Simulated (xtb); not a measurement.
xtb input (GFN1-xTB):

```bash
xtb mol.xyz --gfn 1 --sp --chrg 0 --uhf 6
```
mol.xyz:
```
2

Mn    -0.00000000    -0.00000000    -0.48685276
F      0.00000000     0.00000000     1.35236876
```

Output:

```
           -------------------------------------------------
          |                Calculation Setup                |
           -------------------------------------------------

           -------------------------------------------------
          |                 G F N 1 - x T B                 |
           -------------------------------------------------

        Reference                      10.1021/acs.jctc.7b00118
      * Hamiltonian:
        H0-scaling (s, p, d)           1.850000    2.250000    2.000000
        zeta-weighting                 0.000000
      * Dispersion:
        s8                             2.400000
        a1                             0.630000
        a2                             5.000000
        s9                             0.000000
      * Repulsion:
        kExp                           1.500000
        rExp                           1.000000
      * Coulomb:
        alpha                          2.000000
        third order                    atomic
        anisotropic                    false
      * Halogen bond correction:
        rad-scale                      1.300000
        damping                        0.440000

          ...................................................
          :                      SETUP                      :
          :.................................................:
          :  # basis functions                  14          :
          :  # atomic orbitals                  13          :
          :  # shells                            5          :
          :  # electrons                        14          :
          :  # halogen bonds                     0          :
          :  max. iterations                   250          :
          :  Hamiltonian                  GFN1-xTB          :
          :  restarted?                      false          :
          :  GBSA solvation                  false          :
          :  PC potential                    false          :
          :  electronic temp.          300.0000000     K    :
          :  accuracy                    1.0000000          :
          :  -> integral cutoff          0.2500000E+02      :
          :  -> integral neglect         0.1000000E-07      :
          :  -> SCF convergence          0.1000000E-05 Eh   :
          :  -> wf. convergence          0.2000000E-04 e    :
          :  Broyden damping             0.4000000          :
          :  net charge                          0          :
          :  unpaired electrons                  6          :
          ...................................................

 iter      E             dE          RMSdq      gap      omega  full diag
   1      4.1194412  0.411944E+01  0.369E+01    2.10       0.0  T
   2     -3.8188907 -0.793833E+01  0.375E+01    0.23       1.0  T
   3     -4.9191322 -0.110024E+01  0.247E+01    0.19       1.0  T
   4      2.5164745  0.743561E+01  0.362E+01    3.13       1.0  T
   5     -6.9103417 -0.942682E+01  0.132E+01    1.04       1.0  T
   6     -4.5717925  0.233855E+01  0.269E+01    0.19       1.0  T
   7     -6.9747654 -0.240297E+01  0.120E+01    1.44       1.0  T
   8     -7.0322446 -0.574792E-01  0.110E+01    1.85       1.0  T
   9     -6.9969790  0.352657E-01  0.113E+01    1.56       1.0  T
  10     -7.0010375 -0.405856E-02  0.115E+01    1.63       1.0  T
  11     -6.9151577  0.858798E-01  0.936E+00    0.67       1.0  T
  12     -4.9630870  0.195207E+01  0.278E+01    0.15       1.0  T
  13     -7.0664538 -0.210337E+01  0.948E+00    1.81       1.0  T
  14     -4.8330315  0.223342E+01  0.271E+01    0.16       1.0  T
  15     -6.9338341 -0.210080E+01  0.124E+01    1.01       1.0  T
  16     -4.5125714  0.242126E+01  0.287E+01    0.17       1.0  T
  17     -4.8085639 -0.295993E+00  0.243E+01    0.19       1.0  T
  18     -4.7997516  0.881236E-02  0.248E+01    0.18       1.0  T
  19     -7.1237563 -0.232400E+01  0.674E+00    1.88       1.0  T
  20     -7.2397931 -0.116037E+00  0.526E+00    1.68       1.0  T
  21     -7.2005704  0.392226E-01  0.466E+00    1.64       1.0  T
  22     -7.2452128 -0.446423E-01  0.390E+00    1.78       1.0  T
  23     -7.1208637  0.124349E+00  0.472E+00    1.99       1.0  T
  24     -7.0576783  0.631855E-01  0.535E+00    2.04       1.0  T
  25     -7.2557581 -0.198080E+00  0.874E-01    1.98       1.0  T
  26     -7.2398591  0.158989E-01  0.175E+00    1.95       1.0  T
  27     -7.2538350 -0.139758E-01  0.824E-01    1.99       1.0  T
  28     -7.2573144 -0.347947E-02  0.177E-01    2.02       1.0  T
  29     -7.2564817  0.832704E-03  0.374E-01    2.03       1.0  T
  30     -7.2569384 -0.456647E-03  0.256E-01    2.03       1.0  T
  31     -7.2573262 -0.387865E-03  0.694E-02    2.03       1.0  T
  32     -7.2573515 -0.252826E-04  0.242E-02    2.03       2.9  T
  33     -7.2573525 -0.101295E-05  0.171E-02    2.03       4.1  T
  34     -7.2573541 -0.162224E-05  0.494E-03    2.03      14.3  T
  35     -7.2573542 -0.627876E-07  0.349E-03    2.03      20.3  T
  36     -7.2573543 -0.730708E-07  0.429E-04    2.03     164.9  T
  37     -7.2573543 -0.115796E-08  0.199E-05    2.03    3552.2  T
  38     -7.2573543 -0.241229E-11  0.134E-07    2.03  100000.0  T

   *** convergence criteria satisfied after 38 iterations ***

         #    Occupation            Energy/Eh            Energy/eV
      -------------------------------------------------------------
         1        2.0000           -0.7849926             -21.3607
       ...           ...                  ...                  ...
         4        2.0000           -0.5072150             -13.8020
         5        1.0000           -0.4536849             -12.3454
         6        1.0000           -0.4536849             -12.3454
         7        1.0000           -0.4458088             -12.1311
         8        1.0000           -0.4458088             -12.1311
         9        1.0000           -0.4357813             -11.8582
        10        1.0000           -0.3005949              -8.1796 (HOMO)
        11                         -0.2260347              -6.1507 (LUMO)
        12                         -0.2260347              -6.1507
        13                         -0.0246235              -0.6700
      -------------------------------------------------------------
                  HL-Gap            0.0745602 Eh            2.0289 eV
             Fermi-level           -0.3718822 Eh          -10.1194 eV

 SCC (total)                   0 d,  0 h,  0 min,  0.002 sec
 SCC setup                      ...        0 min,  0.000 sec (  2.724%)
 Dispersion                     ...        0 min,  0.000 sec (  1.657%)
 classical contributions        ...        0 min,  0.000 sec (  0.650%)
 integral evaluation            ...        0 min,  0.000 sec ( 16.564%)
 iterations                     ...        0 min,  0.001 sec ( 66.453%)
 molecular gradient             ...        0 min,  0.000 sec (  9.182%)
 printout                       ...        0 min,  0.000 sec (  2.483%)

         :::::::::::::::::::::::::::::::::::::::::::::::::::::
         ::                     SUMMARY                     ::
         :::::::::::::::::::::::::::::::::::::::::::::::::::::
         :: total energy              -7.255975404890 Eh    ::
         :: gradient norm              0.002153275199 Eh/a0 ::
         :: HOMO-LUMO gap              2.028885911798 eV    ::
         ::.................................................::
         :: SCC energy                -7.257354284159 Eh    ::
         :: -> electrostatic           0.040511096056 Eh    ::
         :: repulsion energy           0.001525257949 Eh    ::
         :: dispersion energy         -0.000146378680 Eh    ::
         :: halogen bond corr.         0.000000000000 Eh    ::
         :: add. restraining           0.000000000000 Eh    ::
Note: The following floating-point exceptions are signalling: IEEE_INVALID_FLAG IEEE_UNDERFLOW_FLAG IEEE_DENORMAL
normal termination of xtb
         :: total charge               0.000000000000 e     ::
         :::::::::::::::::::::::::::::::::::::::::::::::::::::

           -------------------------------------------------
          |                Property Printout                |
           -------------------------------------------------

    * Orbital Energies and Occupations

         #    Occupation            Energy/Eh            Energy/eV
      -------------------------------------------------------------
         1        2.0000           -0.7849926             -21.3607
         2        2.0000           -0.5149176             -14.0116
         3        2.0000           -0.5072150             -13.8020
         4        2.0000           -0.5072150             -13.8020
         5        1.0000           -0.4536849             -12.3454
         6        1.0000           -0.4536849             -12.3454
         7        1.0000           -0.4458088             -12.1311
         8        1.0000           -0.4458088             -12.1311
         9        1.0000           -0.4357813             -11.8582
        10        1.0000           -0.3005949              -8.1796 (HOMO)
        11                         -0.2260347              -6.1507 (LUMO)
        12                         -0.2260347              -6.1507
        13                         -0.0246235              -0.6700
      -------------------------------------------------------------
                  HL-Gap            0.0745602 Eh            2.0289 eV
             Fermi-level           -0.3718822 Eh          -10.1194 eV

  Mulliken/CM5 charges         n(s)   n(p)   n(d)
     1Mn    0.34431  0.41563   0.939  0.442  5.275
     2F    -0.34431 -0.41563   1.859  5.485  0.000

Wiberg/Mayer (AO) data.
largest (>0.10) Wiberg bond orders for each atom

 ---------------------------------------------------------------------------
     #   Z sym  total        # sym  WBO       # sym  WBO       # sym  WBO
 ---------------------------------------------------------------------------
     1  25 Mn   1.147 --     2 F    1.147
     2   9 F    1.147 --     1 Mn   1.147
 ---------------------------------------------------------------------------

Topologies differ in total number of bonds
Writing topology from bond orders to xtbtopo.mol

 dipole moment from electron density (au)
     X       Y       Z
   0.0000  -0.0000  -0.6568  total (Debye):    1.669

           -------------------------------------------------
          | TOTAL ENERGY               -7.255975404890 Eh   |
          | GRADIENT NORM               0.002153275199 Eh/α |
          | HOMO-LUMO GAP               2.028885911798 eV   |
           -------------------------------------------------

------------------------------------------------------------------------
------------------------------------------------------------------------
 total:
 SCF:
```
